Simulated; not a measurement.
The numbers below are computed, except where a source is named.
All-electron atom: At2+ in [Hg] 6p3 (the NIST ground configuration). Level of theory: Dirac Kohn-Sham, BLYP, spin-unpolarised, spherical densities, finite nucleus; open shells are shared between the two j in proportion to 2j + 1; Fermi nuclear charge, rms radius 5.5391 fm (a radial shooting solver on a logarithmic mesh with Libxc functionals).

Radial electron density D(r) = 4 pi r^2 rho(r):

```
   r/bohr * D(r) (the largest magnitude, 160, reaches the edge; | marks zero)
 0.002464 |                *
 0.002892 |                   *
 0.003394 |                       *
 0.003983 |                           *
 0.004674 |                               *
 0.005485 |                                  *
 0.006436 |                                      *
 0.007553 |                                         *
 0.008864 |                                          *
   0.0104 |                                           *
  0.01221 |                                          *
  0.01432 |                                        *
  0.01681 |                                      *
  0.01973 |                                     *
  0.02315 |                                      *
  0.02695 |                                         *
  0.03163 |                                              *
  0.03711 |                                                   *
  0.04355 |                                                      *
  0.05111 |                                                      *
  0.05998 |                                                  *
  0.07038 |                                              *
   0.0826 |                                           *
  0.09693 |                                             *
   0.1137 |                                                  *
   0.1335 |                                                    *
   0.1566 |                                               *
   0.1838 |                                      *
   0.2157 |                               *
   0.2531 |                              *
   0.2971 |                                  *
   0.3458 |                                   *
   0.4058 |                              *
   0.4763 |                     *
   0.5589 |              *
   0.6559 |           *
   0.7697 |         *
   0.9032 |        *
     1.06 |      *
    1.244 |    *
     1.46 |  *
    1.713 | *
     2.01 |*
    2.359 |*
    2.768 |*
    3.249 *
    3.812 *
    4.438 *
    5.208 *
    6.112 *
    7.172 *
```

D(r) has 4 maxima, at r = 0.0102, 0.0472, 0.130, 0.332 bohr, and minima at 0.0202, 0.0833, 0.236 bohr, inside which lie 2.04, 10.96, 30.03 electrons.

The calculation behind this took 0.19 s on one thread (processor not recorded).
